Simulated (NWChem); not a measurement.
```json
[
 {"": "A", "SMILES": "[AlH2][NH2]", "formula": "AlNH4", "geometry optimised at": "B3LYP/6-31G* (spherical d)"},
 {"": "B", "SMILES": "[OH][Sn][NH2]", "formula": "SnNH3O, singlet", "geometry optimised at": "PBE0/def2-SVP"},
 {"": "C", "SMILES": "[NH2][Pb][OH]", "formula": "PbNH3O, singlet", "geometry optimised at": "PBE0/def2-SVP"},
 {"": "D", "SMILES": "O[Si]N", "formula": "SiNH3O, singlet", "geometry optimised at": "PBE0/def2-SVP"}
]
```

Rank by static isotropic polarisability, lowest first, as NWChem gives it at PBE/def2-SVPD; def2 core potentials past Kr. Flexible species stand in one conformer each, which need not be the lowest.

A (41.9 bohr³), D (46.9 bohr³), B (58.5 bohr³), C (60.8 bohr³)
